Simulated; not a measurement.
`C[B](F)[GeH3]` → `FB[CH2][GeH3]`  (isomerisation)

Program: an electronic-structure code. Geometries: PBE0-D4/def2-TZVP. ΔE: electronic, gas phase. CCSD(T)/CBS adds triple-zeta CCSD(T) − MP2 to the extrapolated MP2 energy (def2 sets, frozen cores). Functionals use def2-TZVPP. For Ge outer-core shells are correlated without core-valence functions, which leaves a few kJ/mol of doubt a bond. Scalar relativity is left out up to krypton. One conformer a species, not always the lowest.

(1) Is it downhill or uphill in electronic energy at CCSD(T)/CBS, and by how much? (Estimate.)

(2) What do these levels give: B97M-V, CAM-B3LYP-D4, r2SCANh, r2SCAN0, MP2/def2-TZVPP, HF/CBS(def2)? (Estimate.)

Largest T1 diagnostic among the species: 0.013.

## Answers

(1) The calculation gave: Downhill: ΔE = -2.9 kcal/mol.

(2) The program gave: B97M-V -1.2, CAM-B3LYP-D4 -2.0, r2SCANh -1.7, r2SCAN0 -2.0, MP2/def2-TZVPP -4.7, HF/CBS(def2) -4.3 kcal/mol.

From PBE to PBE0 (25 % exact exchange), in def2-TZVPP and without D4, ΔE moves by −1.0 kcal/mol. Leaving LDA and LC-ωPBE aside and taking each functional with its dispersion term where it has one, the values, not all of them listed here, spread over 2.6 kcal/mol, from PBE-QIDH to PBE-D4.

Wall-clock times of runs on species here (10 atoms): PBE-D4/def2-TZVPP single point (2 runs), 1.1 to 3.3 s each; LC-wPBE/def2-TZVPP single point, 3.4 s; B97M-V/def2-TZVPP single point (2 runs), 3 to 8.5 s each; PBE0-D4/def2-TZVP vibrational analysis (2 runs), 53 s to 2.4 min each. They ran on 4 threads of AMD EPYC 9R45 or virtual AMD Turin. The hosts were shared, and the program was a development build.
